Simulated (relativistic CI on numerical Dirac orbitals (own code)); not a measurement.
Lv LIII: q coefficients and field-shift factors

Method of calculation: Dirac-Coulomb-Breit CI, orbitals from a KLI potential per configuration, derivatives by finite differences, unscaled Slater integrals, QED left out (own radial code, finite nucleus).

Configurations in the expansion (outside the closed core [Kr] 4d10 4f14): 5s²5p², 5s²5p5d, 5s5p³, 5s²5d², 5p⁴, 5s²5p5f, 5s5p²5d, 5s²5f². Levels of other configurations are missing.

With x = (α/α₀)² − 1 an excitation energy changes as ω = ω₀ + qx; K = 2q/ω₀ is the relative enhancement. Terms are leading LS components, so labels can repeat. The field-shift factor is F = δν/δ⟨r²⟩ for the transition from the lowest level.

Lowest level 5s²5p² ³P0.

| Level | ω₀ (cm⁻¹) | q (cm⁻¹) | K | F (GHz/fm²) |
| --- | --- | --- | --- | --- |
| 5s²5p² ³P1 | 2757814 | 5.226e+06 | 3.79 | -14000 |
| 5s²5p² ¹D2 | 2787225 | 5.21e+06 | 3.74 | -13900 |
| 5s5p³ ³P°2 | 3757993 | 5.398e+06 | 2.87 | -53300 |
| 5s5p³ ¹P°1 | 3869119 | 5.354e+06 | 2.77 | -52100 |
| 5s²5p5d ³F°2 | 4249892 | 5.328e+06 | 2.51 | -13500 |
| 5s²5p5d ³D°1 | 4380552 | 5.258e+06 | 2.4 | -14300 |
| 5s²5p5d ³P°2 | 4775823 | 5.796e+06 | 2.43 | -13600 |
| 5s²5p5d ³F°3 | 4782140 | 5.793e+06 | 2.42 | -13300 |
| 5s5p²5d ³D1 | 5249246 | 5.517e+06 | 2.1 | -53400 |
| 5s5p²5d ³D2 | 5278818 | 5.508e+06 | 2.09 | -53200 |
| 5s²5p² ³P2 | 5570529 | 1.044e+07 | 3.75 | -28100 |
| 5s²5p² ¹S0 | 5641422 | 1.044e+07 | 3.7 | -28100 |
| 5s5p²5d ³D3 | 5755218 | 5.988e+06 | 2.08 | -52800 |
| 5s5p²5d ³D2 | 5812165 | 5.962e+06 | 2.05 | -52900 |
| 5s5p³ ³D°2 | 6470129 | 1.059e+07 | 3.27 | -67100 |
| 5s5p³ ³D°3 | 6549097 | 1.06e+07 | 3.24 | -66900 |
| 5s²5p5f ³G3 | 6557360 | 5.813e+06 | 1.77 | -13000 |
| 5s5p³ ³P°0 | 6587486 | 1.057e+07 | 3.21 | -66200 |
| 5s²5p5f ³F2 | 6606965 | 5.806e+06 | 1.76 | -13100 |
| 5s5p³ ³S°1 | 6658723 | 1.057e+07 | 3.18 | -66400 |
| 5s5p³ ¹D°2 | 6660696 | 1.054e+07 | 3.16 | -65400 |
| 5s5p³ ³P°1 | 6668781 | 1.056e+07 | 3.17 | -66700 |
| 5s²5p5f ³D3 | 6719325 | 5.926e+06 | 1.76 | -13200 |

At this charge energies of transitions that change n are usually good to better than 1 %, and those within a shell (Δn = 0) to a few per cent.
